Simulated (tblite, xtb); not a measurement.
C₆H₁₄BO₂, charge +1, singlet, geometry from GFN2-xTB (a state made from the parent by changing its charge). Base run: xtb 6.7.1 with GFN1-xTB.

Here is a job for xtb.
```
$ xtb mol.xyz --gfn 1 --chrg 1 --json

# file mol.xyz
23

C      2.96317956     1.18476801     0.62094433
C      2.58051972     0.14879604    -0.42069068
C      3.12348349    -1.23577095    -0.11563124
O      1.13701180     0.07292265    -0.49535854
B     -0.00067885    -0.11858499    -0.06626367
O     -1.13873377    -0.37372545     0.32727405
C     -2.58114361    -0.25777885     0.35979258
C     -2.94966756     1.17557007     0.69798031
C     -3.13467295    -0.71885513    -0.97658708
H      4.04299618     1.30141968     0.62563662
H      2.64416335     0.87004232     1.61190495
H      2.51665836     2.14926755     0.39275740
H      2.88638168     0.47338748    -1.42173933
H      2.78595596    -1.95695273    -0.85557903
H      4.20888899    -1.20479628    -0.13904308
H      2.80656929    -1.56437349     0.87144688
H     -2.88903868    -0.93752440     1.16238597
H     -4.02838961     1.25012099     0.80012942
H     -2.62858199     1.85177994    -0.09098790
H     -2.49586615     1.48280959     1.63679764
H     -2.81582930    -0.05320582    -1.77532808
H     -2.80706180    -1.72991203    -1.20459058
H     -4.21986813    -0.71309059    -0.93264588
```

Programs used: tblite, xtb; a row that names a program was run with it.

Variants of this job, named by their change:

```csv
change,ΔE vs base (kJ/mol),HOMO-LUMO gap (eV),G_solv (kcal/mol),SCF cycles
base,0.00,7.22,-,11
etemp = 3000,0.00,7.22,-,11
gbsa = chcl3,-172.2,7.27,-41.19,11
alpb = toluene,-128.0,7.24,-30.62,11
acc = 0.0001,0.00,7.22,-,15
etemp = 1000,0.00,7.22,-,11
program = tblite; method = gfn1; option = --grad,0.00,-,-,-
"program = tblite; method = gfn1; option = (--etemp, 2000)",0.00,-,-,-
```

ALPB and GBSA are two models with their own fitted parameters for each solvent, which aren't always the measured dielectric constant.
